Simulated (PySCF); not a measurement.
**Atomic charges by several schemes**

Species: (Et2Ga-mu-CCH)2, C12H22Ga2.
Cartesian coordinates in Å at the PBE0-D3(BJ)/def2-SVP level; atoms count from 1:
```xyz
36
C12H22Ga2 angstrom
Ga     1.1982    0.9367    0.3344
C      1.3941    2.5087   -0.8479
C      0.2828    2.7004   -1.8705
C      2.4270    0.2458    1.7232
C      3.6929   -0.3852    1.1589
C     -0.7535    1.0253    1.1577
C     -1.3187    1.6926    2.0198
Ga    -1.2062   -0.5712   -0.1755
C     -2.4187    0.1191   -1.5852
C     -3.6700   -0.7365   -1.7593
C     -1.4679   -2.1749    0.9546
C     -0.3909   -2.4254    2.0005
C      0.7524   -0.7205   -0.9406
C      1.4738   -1.3844   -1.6802
H      2.3734    2.4069   -1.3476
H      1.4770    3.3908   -0.1894
H     -0.6979    2.8204   -1.3836
H      0.2022    1.8344   -2.5463
H      0.4453    3.5916   -2.5000
H      1.8738   -0.4718    2.3473
H      2.6720    1.1009    2.3775
H      4.2801    0.3298    0.5590
H      3.4586   -1.2397    0.5032
H      4.3604   -0.7604    1.9533
H     -1.8163    2.2767    2.7760
H     -2.6862    1.1559   -1.3252
H     -1.8487    0.1765   -2.5266
H     -4.2628   -0.7947   -0.8319
H     -4.3379   -0.3390   -2.5424
H     -3.4245   -1.7727   -2.0444
H     -2.4597   -2.0739    1.4288
H     -1.5476   -3.0321    0.2632
H      0.6020   -2.5418    1.5373
H     -0.3193   -1.5878    2.7127
H     -0.5847   -3.3380    2.5894
H      2.1045   -1.9624   -2.3347
```

Density: PBE0/pcSseg-1 (pcSseg-2 on Ga) (PySCF); schemes: Mulliken, IAO, Hirshfeld and ESP-fitted. The structure is a single PBE0-D3(BJ)/def2-SVP conformer in the gas phase; no vibrational or solvent corrections. The calculation is non-relativistic, for gallium too.

**Question.** Atoms with like bonding are taken together and averaged. At which atom do the 4 schemes differ most?

**Answer.** At C2/C4/C9/C11: from -0.525 (IAO) to -0.161 e (ESP-fitted), 0.364 e apart.

**Question.** Which atoms carry the highest charge in the Mulliken, IAO, Hirshfeld and ESP-fitted schemes?

**Answer.** All schemes agree: Mulliken Ga1/Ga8 (+0.446); IAO Ga1/Ga8 (+0.753); Hirshfeld Ga1/Ga8 (+0.412); ESP-fitted Ga1/Ga8 (+0.472).

**Question.** What partial charge does each atom carry?

**Answer.** In e; atoms taken as equivalent share a row and are averaged (×n: the atom named and its like, n in all):

| atom | environment | Mulliken | IAO | Hirshfeld | ESP-fitted |
| --- | --- | --- | --- | --- | --- |
| Ga1/Ga8 | gallium bonded to 4 C | +0.446 | +0.753 | +0.412 | +0.472 |
| C2/C4/C9/C11 | carbon bonded to C, Ga and 2 H | -0.476 | -0.525 | -0.184 | -0.161 |
| C3/C5/C10/C12 | carbon bonded to C and 3 H | -0.266 | -0.391 | -0.120 | -0.181 |
| C6/C13 | carbon bonded to C and 2 Ga | -0.147 | -0.327 | -0.176 | -0.177 |
| C7/C14 | carbon bonded to C and H | -0.252 | -0.144 | -0.041 | -0.305 |
| H15 (×8) | hydrogen on C2 | +0.154 | +0.139 | +0.027 | +0.035 |
| H17 (×12) | hydrogen on C3 | +0.123 | +0.131 | +0.033 | +0.044 |
| H25/H36 | hydrogen on C7 | +0.079 | +0.208 | +0.105 | +0.288 |

Mean size of the charges over all atoms: IAO 0.256 e, Mulliken 0.209 e, ESP-fitted 0.129 e, Hirshfeld 0.092 e. Each set sums to the total charge, 0, to within 0.002 e. The ESP scheme fits charges at the nuclei, held to the total charge, to the electrostatic potential on points at 1.4 to 2.0 times the van der Waals radii.

Some averages cover members that differ in this geometry: C3/C5/C10/C12, ESP-fitted -0.307 to -0.091; C2/C4/C9/C11, ESP-fitted -0.256 to -0.056; C6/C13, ESP-fitted -0.265 to -0.088; C7/C14, ESP-fitted -0.364 to -0.245 e.

**Question.** How closely do the schemes follow one another over all atoms?

**Answer.** Correlation coefficient and root-mean-square difference: Mulliken with IAO 0.96, 0.104 e; IAO with Hirshfeld 0.96, 0.190 e; Hirshfeld with ESP-fitted 0.87, 0.093 e; Mulliken with Hirshfeld 0.87, 0.144 e; IAO with ESP-fitted 0.85, 0.185 e; Mulliken with ESP-fitted 0.79, 0.149 e.

**Question.** Sum the charges by element.

**Answer.** 
| element | atoms | Mulliken | IAO | Hirshfeld | ESP-fitted |
| --- | --- | --- | --- | --- | --- |
| Ga | 2 | +0.892 | +1.507 | +0.824 | +0.945 |
| C | 12 | -3.764 | -4.606 | -1.649 | -2.330 |
| H | 22 | +2.871 | +3.099 | +0.827 | +1.386 |

**Question.** How many electrons does the IAO scheme count on C4?

**Answer.** Its own charge is -0.523 e, so Z − q = 6.523.

The PBE0/pcSseg-1 Ga:pcSseg-2 NMR shielding run behind this (36 atoms in its input) took 2.4 min of wall time on 2 threads of Intel Xeon 6975P-C, with a peak memory of 4.5 GiB. The host was shared, so the time is rough.
